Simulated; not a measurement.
I₃Ti (SMILES [I][Ti]([I])[I]), doublet, at a GFN2-xTB geometry (such geometries of metal compounds can be far from the true shape) (the multiplicity is a formal guess) (all electrons, no relativity). Base run: the program with BLYP/STO-3G.

Here is a job for the program.
Input:
```yaml
crystal:
  periodic: [false, false, false]
  atoms:
    - {symbol: Ti, position_ang: [-0.26398825, 0.29094200, 0.54074495]}
    - {symbol: I, position_ang: [-1.96538900, -1.56820713, -0.23004499]}
    - {symbol: I, position_ang: [0.02545701, 2.17943500, -1.27450510]}
    - {symbol: I, position_ang: [2.04951202, -0.73199625, 1.28008992]}
basis:
  gaussian:
    orbitals: STO-3G
hamiltonian:
  xc: blyp
magnetization: {spin_polarized: true, initial_magnetization: 1}
```

The base run was repeated with changes; each row names its change, and settings that it needs were set with it.

```csv
change,ΔE vs base (kcal/mol),<S^2>
base,0.000,0.755
charge = -1; multiplicity = 1,(withheld),0.000
charge = 0; multiplicity = 4; reference = restricted open-shell,101.2,3.750
charge = 2; multiplicity = 2; reference = restricted open-shell,386.4,0.750
charge = 1; multiplicity = 1,(withheld),0.000
charge = 1; multiplicity = 3; reference = restricted open-shell,156.0,2.000
charge = 0; multiplicity = 4,100.9,3.753
charge = 1; multiplicity = 3,155.8,2.003
charge = 2; multiplicity = 2,386.1,0.759
charge = 0; multiplicity = 6,(withheld),(withheld)
reference = restricted open-shell,0.259,0.750
```

### Question
Some entries are withheld; supply them.

### Answer

- charge = -1; multiplicity = 1, ΔE vs base (kcal/mol): 75.0
- charge = 1; multiplicity = 1, ΔE vs base (kcal/mol): 112.9
- charge = 0; multiplicity = 6, ΔE vs base (kcal/mol): 246.7
- charge = 0; multiplicity = 6, <S^2>: 8.751

All states are at the same geometry, so the differences are vertical. Another spin state of an ion may lie lower. Anions depend strongly on diffuse functions, and one that lies above the neutral species isn't bound at this level. A row whose <S^2> is well above S(S+1) is a mixture of spin states.
